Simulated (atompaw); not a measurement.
**Pseudopotential generation for Tl: PAW (atompaw), PBE, scalar-relativistic.**

```
Element                 : Tl
Generator               : atompaw 4.2.0.5
Type                    : PAW
Functional              : PBE
Relativity              : scalar-relativistic
Frozen core             : [Kr] 4d10 4f14 5s2
Valence charge          : 19
Reference configuration : 5p6 5d10 6s1 6p0 (charge +2)
Partial waves           : 6s (bound): rc 2.05 bohr; 6s channel at -1.5 Ry: rc 2.05 bohr; 5p (bound): rc 1.75 bohr; 6p (bound, empty): rc 2.05 bohr; 5d (bound): rc 1.25 bohr; 5d channel at -1.4 Ry: rc 2.05 bohr
Local potential         : ultrasoft scheme with l = 3 at 0 Ry, radius 1.55 bohr
Core correction         : smooth core density matched at 1.05 bohr
Augmentation charge     : besselshape compensation charge, radius 1.70 bohr; PAW radius 2.05 bohr; waves and projectors: custom polynom gramschmidtortho
```

All-electron outer shells of the reference configuration (PBE, scalar-relativistic, ld1.x):

```csv
shell,level (eV),outermost node (bohr),outermost maximum (bohr)
4f,-131.92,–,0.36
5p,-94.00,0.50,0.91
5d,-33.16,0.53,1.11
6s,-25.37,1.04,2.00
6p,-16.03,1.22,2.54
```

(1) Does this generation succeed?

## Answers

(1) No. atompaw 4.2.0.5 stopped with "atompaw: The overlap operator has at least one negative eigenvalue!": the overlap operator built from these waves and projectors is not positive definite.

Run time: the atompaw run behind this lasted 7.3 s of wall time on one thread (processor not recorded).
